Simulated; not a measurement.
One change: `N#CO[SiH3]` becomes `BOC#N`.

PBE0-D4/def2-TZVP geometries, multiplicity 1.

```
                                          property  `N#CO[SiH3]`
               LUMO energy (B3LYP/def2-TZVPP) / eV         -1.22
    size of the dipole moment (PBE/def2-TZVPP) / D          4.60
size of the dipole moment (ωB97M-V/def2-TZVPP) / D          4.65
               HOMO energy (B3LYP/def2-TZVPP) / eV         -8.53
                LUMO energy (PBE0/def2-TZVPP) / eV         -0.99
                HOMO energy (PBE0/def2-TZVPP) / eV         -8.78
```

Problem. What does the change do to each property? (Estimate.)

Solution. Computed: 
```csv
property,`BOC#N`,shift
LUMO energy (B3LYP/def2-TZVPP) / eV,-2.26,-1.04
size of the dipole moment (PBE/def2-TZVPP) / D,3.18,-1.42
size of the dipole moment (ωB97M-V/def2-TZVPP) / D,3.38,-1.27
HOMO energy (B3LYP/def2-TZVPP) / eV,-9.23,-0.70
LUMO energy (PBE0/def2-TZVPP) / eV,-2.00,-1.01
HOMO energy (PBE0/def2-TZVPP) / eV,-9.48,-0.70
```

With PBE0 the HOMO falls by 0.70 eV and the LUMO falls by 1.01 eV, so the gap narrows by about 0.31 eV. PBE moves the HOMO by -0.78 eV and ωB97M-V by -0.70 eV. The zero-point energy changes by -10.0 kJ/mol with -3 modes. Dipoles are sizes alone; their direction can turn.

B3LYP here is the variant with VWN-RPA as its local correlation; programs differ in this.

Positive LUMOs are unbound, so they and the gaps depend on the basis.

Wall times of runs on species here (6 to 7 atoms): PBE0-D4/def2-TZVPP single point (2 runs), 1.6 to 2.2 s each; B97M-V/def2-TZVPP single point (2 runs), 7 to 8 s each; wB97M-V/def2-TZVPP single point (2 runs), 6.5 to 9 s each; PBE0-D4/def2-TZVP relaxation (2 runs), 15 to 17 s each; PBE0-D4/def2-TZVP vibrational analysis (2 runs), 47 to 74 s each. They ran on 2 threads of Arm Neoverse V1. The hosts were shared with other jobs. The program was a development build.
